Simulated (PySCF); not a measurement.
Can point charges reproduce the dipole moment of (MeGaAsH)3 ring, C3H12As3Ga3?

Coordinates (PBE0-D3(BJ)/def2-SVP, Å) and charges (e) from the PBE0/pcSseg-1 (pcSseg-2 on Ga) density (PySCF):

| atom | x | y | z | Mulliken | IAO | Hirshfeld | ESP-fitted |
| --- | --- | --- | --- | --- | --- | --- | --- |
| Ga1 | -1.461 | -0.622 | 0.649 | +0.1463 | +0.4516 | +0.3176 | +0.5294 |
| C2 | -3.317 | -0.699 | -0.010 | -0.4603 | -0.7085 | -0.2447 | -0.6565 |
| As3 | 0.270 | -1.772 | -0.614 | -0.2476 | -0.1917 | -0.1211 | -0.3527 |
| Ga4 | 1.076 | 0.398 | -1.337 | +0.1559 | +0.4493 | +0.3136 | +0.5053 |
| C5 | 0.616 | 1.061 | -3.135 | -0.4651 | -0.7093 | -0.2449 | -0.6008 |
| As6 | 2.413 | 1.770 | 0.156 | -0.2228 | -0.1871 | -0.1298 | -0.3411 |
| Ga7 | 1.336 | 0.467 | 1.884 | +0.1840 | +0.4239 | +0.2751 | +0.4605 |
| C8 | 2.336 | -1.110 | 2.529 | -0.4938 | -0.7126 | -0.2525 | -0.4493 |
| As9 | -0.938 | 0.601 | 2.688 | -0.2217 | -0.1902 | -0.1315 | -0.3497 |
| H10 | -4.010 | -0.171 | 0.660 | +0.1619 | +0.1551 | +0.0355 | +0.1650 |
| H11 | -3.634 | -1.750 | -0.099 | +0.1671 | +0.1589 | +0.0385 | +0.1653 |
| H12 | -3.367 | -0.248 | -1.014 | +0.1585 | +0.1558 | +0.0365 | +0.1349 |
| H13 | -0.625 | -1.975 | -1.835 | +0.0636 | -0.0069 | -0.0303 | +0.0462 |
| H14 | -0.378 | 1.536 | -3.085 | +0.1585 | +0.1567 | +0.0374 | +0.1246 |
| H15 | 0.560 | 0.234 | -3.857 | +0.1614 | +0.1557 | +0.0364 | +0.1433 |
| H16 | 1.340 | 1.811 | -3.484 | +0.1626 | +0.1564 | +0.0362 | +0.1545 |
| H17 | 1.334 | 2.846 | 0.023 | +0.0666 | -0.0080 | -0.0334 | +0.0166 |
| H18 | 3.109 | -1.421 | 1.812 | +0.1538 | +0.1514 | +0.0307 | +0.0839 |
| H19 | 2.831 | -0.856 | 3.482 | +0.1530 | +0.1557 | +0.0355 | +0.1211 |
| H20 | 1.661 | -1.958 | 2.718 | +0.1524 | +0.1517 | +0.0294 | +0.0820 |
| H21 | -1.341 | 1.874 | 1.940 | +0.0658 | -0.0082 | -0.0337 | +0.0174 |

Problem. Form Σ q r in debye for every column and set it beside the full dipole.

Solution. The full density gives (-1.07, 0.00, -1.28) D, 1.67 D in size; dipole vectors point from the negative to the positive end.

```csv
scheme,μx,μy,μz,size (D),share of the full size (%),angle to the full dipole (°)
Mulliken,-2.53,0.48,-2.60,3.66,219,9
IAO,-0.02,0.34,0.10,0.35,21,100
Hirshfeld,0.02,-0.14,-0.06,0.15,9,75
ESP-fitted,-1.03,-0.11,-1.26,1.63,97,4
```

Problem. Which set comes closest?

Solution. Length of the difference vector: ESP-fitted 0.13 D, Hirshfeld 1.64 D, IAO 1.77 D, Mulliken 2.02 D. Closest: ESP-fitted. ESP charges are fitted to the potential around the molecule, whose slowest-falling term is the dipole's. 

Problem. What is left for the Hirshfeld atoms' own dipoles?

Solution. The shares of the density sum to the whole, so what Σ q r misses lies in dipoles about the nuclei. The atomic dipoles sum to (-1.07, 0.00, -1.28) − (0.02, -0.14, -0.06) = (-1.09, 0.14, -1.22) D, 1.64 D in size.

Problem. With the origin at the mean of the coordinates, (-0.009, 0.001, 0.003) Å, which are the largest single terms, by size, of the ESP-fitted dipole along the direction of the full one?

Solution. C8 +7.43, C2 -6.72, C5 -5.79, Ga7 -5.10, As6 +2.74 D; all 21 atoms together +1.62 D. The single terms depend on the origin, their sum doesn't.

Problem. Give the size of the full dipole in other units.

Solution. 1.67 D = 0.658 au = 0.348 e·Å = 5.58 × 10⁻³⁰ C·m.

The structure is a single PBE0-D3(BJ)/def2-SVP conformer in the gas phase; no vibrational or solvent corrections. The calculation is non-relativistic, for gallium and arsenic too.

Run time: the PBE0/pcSseg-1 Ga:pcSseg-2 NMR shielding run behind this (21 atoms in its input) took 2.1 min on 2 threads of AMD EPYC 9R45, with a peak memory of 3.9 GiB. The host was shared with other jobs, which can slow a run.
